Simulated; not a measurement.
A set of 12 reactions (hydrogenolysis), with CCSD(T)/CBS values in kJ/mol:

| reaction | ΔE |
| --- | --- |
| `OB(O)[Te][SiH3]` + H₂ → `[SiH3][TeH]` + `OBO` | 19.9 |
| `NC1=NCB1` + H₂ → `B1C=NC1` + NH₃ | -13.7 |
| `FC(F)(Cl)C[SiH3]` + H₂ → `FC(Cl)C[SiH3]` + H–F | -69.4 |
| `F[CH2][ZnH]` + H₂ → `[ZnH2]` + `CF` | -52.8 |
| `N[SiH](F)[Si](N)(O)O` + H₂ → `N[SiH](O)O` + `N[SiH2]F` | -35.8 |
| `Brc1ccc[nH]1` + H₂ → `c1cc[nH]c1` + HBr | -78.6 |
| `FC1(F)C=CO1` + H₂ → `FC1C=CO1` + H–F | -61.4 |
| `BN(C)BC` + H₂ → `BN(B)C` + CH₄ | -19.7 |
| `O[CH]1[S][GeH2]1` + H₂ → `[CH2]1[S][GeH2]1` + H₂O | -119.9 |
| `F[CH2][Al]([SiH3])[SiH3]` + H₂ → `F[CH2][AlH][SiH3]` + SiH₄ | -10.1 |
| `CC[SiH](O)O` + H₂ → `CC[SiH2]O` + H₂O | 96.1 |
| `BB(C)I` + H₂ → `BBC` + HI | 77.6 |

Calculated with an electronic-structure code (gas phase, PBE0-D4/def2-TZVP geometries, no zero-point term in ΔE). CCSD(T)/CBS adds triple-zeta CCSD(T) − MP2 to the extrapolated MP2 energy (def2 sets, frozen cores). This one scheme is used for every species. DFT in def2-TZVPP. B3LYP here is the variant with VWN-RPA as its local correlation; programs differ in this. def2 core potentials past Kr. For Br, Ge, I, Te outer-core shells are correlated without core-valence functions, which leaves a few kJ/mol of doubt a bond. Scalar relativity is left out up to krypton. Each species was taken in one conformer, which may not be the lowest. Close contacts that the SMILES don't draw, and that count in the energies: B···N 1.81 Å in `NC1=NCB1`; N···B 1.89 Å in `B1C=NC1`; I···B 2.66 Å in `BB(C)I`.

Question: Give the mean, mean absolute and largest difference (level minus CCSD(T)/CBS, kJ/mol) for: B3LYP-D4, ωB97M-V, B2PLYP, PBE, r2SCAN, PBE0, HF/def2-TZVPP, MP2/def2-TZVPP, CCSD(T)/def2-TZVPP, HF/def2-QZVPP, MP2/def2-QZVPP, SCS-MP2/def2-QZVPP, HF/CBS(def2), MP2/CBS(def2). (Best estimate.)

Answer: The calculation gave: 
```
             level   mean  mean absolute  largest
          B3LYP-D4    2.8            6.6     13.5
           ωB97M-V    1.6            6.5     15.0
            B2PLYP   -2.5            6.4    -12.1
               PBE    6.4            8.2     20.1
            r2SCAN    8.1            8.1     21.6
              PBE0    0.5            6.4     15.2
     HF/def2-TZVPP  -22.7           24.2    -53.0
    MP2/def2-TZVPP    3.4            4.9     11.8
CCSD(T)/def2-TZVPP   -0.8            2.9     -6.2
     HF/def2-QZVPP  -23.1           24.4    -53.2
    MP2/def2-QZVPP    3.8            5.9     13.6
SCS-MP2/def2-QZVPP   -2.0            3.8     -9.6
      HF/CBS(def2)  -23.1           24.4    -53.2
     MP2/CBS(def2)    4.3            6.6     16.3
```

The largest T1 diagnostic in the set is 0.016, for `[ZnH2]` (customary mark 0.02).

CCSD(T)/CBS is a level of theory with its own doubt, and the functionals carry their triple-zeta basis error, so these figures describe this set and don't rank the functionals.

Wall times of runs on species here (2 to 14 atoms): PBE0-D4/def2-TZVPP single point (35 runs), 0.05 to 4.9 s each on 2 to 4 threads, plus one NVIDIA H100 GPU for one of the runs; B97M-V/def2-TZVPP single point (27 runs), 0.15 to 13 s each on 2 to 4 threads; wB97M-V/def2-TZVPP single point (35 runs), 0.15 to 17 s each on 2 to 4 threads, plus one NVIDIA H100 GPU for one of the runs; PBE0-D4/def2-TZVP relaxation (35 runs), 0.15 s to 2.7 min each on 2 to 4 threads, plus one NVIDIA H100 GPU for one of the runs; MP2/def2-QZVPP single point (21 runs), 3.5 to 43 s each on 2 to 4 threads, plus one NVIDIA H100 GPU for one of the runs; PBE0-D4/def2-TZVP vibrational analysis (27 runs), 0.15 s to 3.3 min each on 2 to 4 threads. They ran on various AMD EPYC, Arm Neoverse and Intel Xeon processors (where recorded). Some hosts and some GPUs were shared with other jobs. The program was a development build.
